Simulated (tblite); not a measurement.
C₇H₁₄N₂.
Numbering: `[CH2:1]=[CH:2][N:3]([CH:4]1[CH2:5][CH2:6]1)[N:7]([CH3:8])[CH3:9]` (hydrogens: H10, H11 on C1; H12 on C2; H13 on C4; H14, H15 on C5; H16, H17 on C6; H18, H19, H20 on C8; H21, H22, H23 on C9)

Structure optimised with GFN2-xTB, isolated species.

**Question.** What internal coordinates does the optimisation give?

**Answer.** 
```tsv
bond	length (Å)
C1=C2	1.329
C2–N3	1.377
N3–C4	1.426
C4–C5, C4–C6	1.500
C5–C6	1.496
N3–N7	1.406
N7–C8, N7–C9	1.450
C1–H10	1.074
C1–H11	1.074
C2–H12	1.082
C4–H13	1.089
C5–H14, C6–H16	1.078
C5–H15, C6–H17	1.079
C8–H18 and 3 like bonds	1.089
C8–H20, C9–H23	1.100
```

Bonds in one row agree within 0.01 Å and their mean is given. A selection of angles:
```tsv
angle	degrees
C2–C1–H10	120.4
C2–C1–H11	122.6
H10–C1–H11	117.0
C1–C2–N3	126.3
C1–C2–H12	120.1
N3–C2–H12	113.6
C2–N3–C4	119.5
C2–N3–N7	120.9
C4–N3–N7	114.8
N3–C4–C5	118.1
N3–C4–H13	115.1
C5–C4–C6	59.8
C5–C4–H13	117.2
C4–C5–C6	59.8
C4–C5–H14	117.2
C4–C5–H15	118.4
C6–C5–H14	118.0
C6–C5–H15	118.9
H14–C5–H15	114.1
N3–N7–C8	112.3
N3–N7–C9	113.9
C8–N7–C9	112.7
N7–C8–H18	108.7
N7–C8–H19	108.3
N7–C8–H20	113.6
H18–C8–H19	109.0
H19–C8–H20	108.4
```

Dihedral angles: C1–C2–N3–C4 -13° (synperiplanar); C2–N3–C4–C5 90°; N3–C4–C5–C6 107° (anticlinal); C2–N3–N7–C8 -71° (synclinal); N3–C4–C6–C5 -108° (anticlinal). The mirror-image conformer, all signs reversed, is as good.

N3 (hydrazine nitrogen) has angles 120.9°, 119.5° and 114.8°, sum 355.1°, 0.18 Å off the plane of its three neighbours. Of the pairs four or more bonds apart, C4···H11 is among the closest relative to their van der Waals radii: 2.64 Å, 91 % of the sum of Bondi's values. N7 (hydrazine nitrogen) is pyramidal (angles 113.9°, 112.7° and 112.3°, sum 338.9°, 0.39 Å off the plane of its three neighbours). The 4 C–N bonds span 1.377 Å (C2–N3, drawn single) to 1.451 Å (N7–C9, drawn single), a spread of 0.074 Å. The C–C distances run from 1.329 Å (C1=C2, drawn double) to 1.504 Å (C4–C5, drawn single), a spread of 0.175 Å. The 3-membered ring C4–C5–C6 has internal angles of 59.8° to 60.4°.

Point group: C1 (no symmetry element, even within 0.4 Å). Its GFN2-xTB frequencies are all real (lowest 50 cm⁻¹). One conformer, not necessarily the lowest. 3 starts were optimised and ended at 0.00, 0.65 and 0.66 kcal/mol (GFN2-xTB); the lowest of these is shown.

The numbers are calculated, not measured.
